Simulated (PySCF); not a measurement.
Isomers of C3H11NOSi3, from PySCF, PBE0-D3(BJ)/def2-SVP geometry optimisation, gas phase. One conformer each, no zero-point energy, no frequencies.

Question: Which is lower in electronic energy at this level?
A. `[CH:1]#[C:2][SiH2:3][N:4]([SiH3:5])[SiH2:6][O:7][CH3:8]` with C2–Si3–N4–Si5 122°, Si3–N4–Si6–O7 -20°, N4–Si6–O7–C8 133°: A = 1460, B = 942.7, C = 660.2 MHz, dipole 1.77 D
B. `[CH:1]#[C:2][Si@@H:3]([O:4][SiH3:5])[SiH2:6][NH:7][CH3:8]` with C2–Si3–O4–Si5 -27°, C2–Si3–Si6–N7 61°, Si3–Si6–N7–C8 -62°: A = 1900, B = 619.7, C = 496.2 MHz, dipole 1.82 D

Answer: A. That is `C#C[SiH2]N([SiH3])[SiH2]OC`, 3.4 kcal/mol below the other.

```csv
SMILES,mapped SMILES,E (Eh),relative (kcal/mol),relative (kJ/mol),dipole (D)
C#C[SiH2]N([SiH3])[SiH2]OC,[CH:1]#[C:2][SiH2:3][N:4]([SiH3:5])[SiH2:6][O:7][CH3:8],-1118.31284,0.0,0.0,1.77
C#C[Si@@H](O[SiH3])[SiH2]NC,[CH:1]#[C:2][Si@@H:3]([O:4][SiH3:5])[SiH2:6][NH:7][CH3:8],-1118.30739,3.4,14.3,1.82
```

As drawn, the higher has an N–H bond and an Si–Si bond, which the lower lacks.

Cost: of two timed runs behind this (PBE0-D3(BJ)/def2-SVP geometry optimisation; inputs of 19 atoms), the shorter needed 5.8 min of wall time and the longer 9.1 min, on one thread of Arm Neoverse N1. The hosts were shared with other jobs.
